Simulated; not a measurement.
Input (B3LYP/def2-TZVPD):

Input:
```yaml
crystal:
  periodic: [false, false, false]
  atoms:
    - {symbol: W, position_ang: [0.06833537, 0.12437509, 0.10256563]}
    - {symbol: O, position_ang: [1.30943601, -0.68607671, -0.68606428]}
    - {symbol: O, position_ang: [-0.63794453, -1.05820541, 1.06265526]}
    - {symbol: F, position_ang: [-1.15874995, 0.52783339, -1.17806493]}
basis:
  gaussian:
    orbitals: def2-TZVPD
hamiltonian:
  xc: {name: B3LYP}
magnetization: {spin_polarized: true, initial_magnetization: 1}
```

Output:

```
Functional definition: B3LYP
integrals: 0.07 GiB planned
971 factors; their error is unknown
mean field: 0.87 GiB planned
mean field evaluation 1: about -8623.8226 eV, gradient 7.6e1 eV
mean field evaluation 2: about -8319.0017 eV, gradient 2.6e2 eV
mean field evaluation 4: about -8640.7665 eV, gradient 2.9e1 eV
mean field evaluation 8: about -8643.1588 eV, gradient 1.3e-1 eV
mean field evaluation 16: about -8643.1914 eV, gradient 7.4e-4 eV
mean field -8643.19139377 eV, -317.6314251555 hartree, gradient 2.0e-5 eV, S^2 0.752471; 0 other end points of the search recorded, 0 dependent functions left out
reference -8643.19164671 eV, -317.6314344507 hartree; 20, 19 occupied and 143, 144 virtual orbitals, 971 factors
Total energy: -8643.19164671 eV, -317.6314344507 hartree
```

This state (charge 0, doublet) is run at the relaxed geometry of the species with charge 1 and multiplicity 1.
